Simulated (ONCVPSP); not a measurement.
## Bk (Z = 97): one change to an ONCV potential, before and after

ONCVPSP 4.0.1 input, shortened (lines: element, Z, core and valence counts, functional; n l f; lmax; l rc ep ncon nbas qcut; lloc lpopt rc5 dvloc0; l nproj debl; icmod fcfact rcfact), PBE, scalar-relativistic:

```
  Bk 97.00   13    5        4      upf
    1    0    2.00
    2    0    2.00
    2    1    6.00
    3    0    2.00
    3    1    6.00
    3    2   10.00
    4    0    2.00
    4    1    6.00
    4    2   10.00
    4    3   14.00
    5    0    2.00
    5    1    6.00
    5    2   10.00
    5    3    9.00
    6    0    2.00
    6    1    6.00
    6    2    1.00
    7    0    1.00
    3
    0    1.85    0.00    3    6    6.50
    1    2.70    0.00    4    8    6.00
    2    3.05    0.00    4    7    2.90
    3    1.05    0.00    5   10   11.50
    4    1    1.05    0.00
    0    2    3.40
    1    2    3.40
    2    3    3.30
    3    1    1.60
    1    0.75    0.00
```

Change: f: qcut 14.6.

Cutoffs: the cutoffs (Ha) at which the residual kinetic energy of the hardest occupied pseudo-wave falls to 1 and 0.1 mHa per electron; they do not see the model core or the augmentation charge, which bear on the density cutoff. Errors are all-electron minus pseudo energies relative to the spin-unpolarised reference configuration.

**Question.** How do hardness, ghosts and transferability respond?

**Answer.** The potential gets softer (103 Ha and 347 Ha → 83 Ha and 96 Ha); both files keep a bound ghost (s); the errors of the 3 common tests hardly move.

```tsv
quantity	base	changed
cutoff, loose	103 Ha	83 Ha
cutoff, tight	347 Ha	96 Ha
loose cutoff by channel	s 15 Ha, p 5.7 Ha, d 5.5 Ha, f 103 Ha	s 15 Ha, p 5.7 Ha, d 5.5 Ha, f 83 Ha
bound ghosts	s	s
GHOST(+) flags under 300 eV	p at 39.3 eV, d at 252.5 eV	p at 39.3 eV, d at 252.5 eV
tests with a reliable result	3 of 4	3 of 4
error for 5f9 6s2 6p6 6d0 7s2, meV [ΔE -3.04 eV]	+3.1	+3.1
error for 5f9 6s2 6p6 6d0 7s1, meV [ΔE 3.48 eV]	-3.2	-3.2
error for 5f8 6s2 6p6 6d1 7s2, meV [ΔE 1.17 eV]	+45	+45
s: phases at 1.88 bohr within 0.05 rad from the reference energy up to (Ha; the scan ends near 5)	to the end of the scan	to the end of the scan
p: phases at 2.74 bohr within 0.05 rad from the reference energy up to (Ha; the scan ends near 5)	n/a	n/a
d: phases at 3.09 bohr within 0.05 rad from the reference energy up to (Ha; the scan ends near 5)	to the end of the scan	to the end of the scan
f: phases at 1.07 bohr within 0.05 rad from the reference energy up to (Ha; the scan ends near 5)	to the end of the scan	to the end of the scan
rms error of d²Exc/dni dnj with the model core, mHa	0.63	0.63
```

 A true bound ghost makes a file unfit for plane-wave use even where its test errors are small: the radial tests pick states by their node count and pass the ghost by.

Time and hardware: of two timed runs behind this, the shorter needed 8.8 s of wall time and the longer 8.9 s, on one thread (processor not recorded).
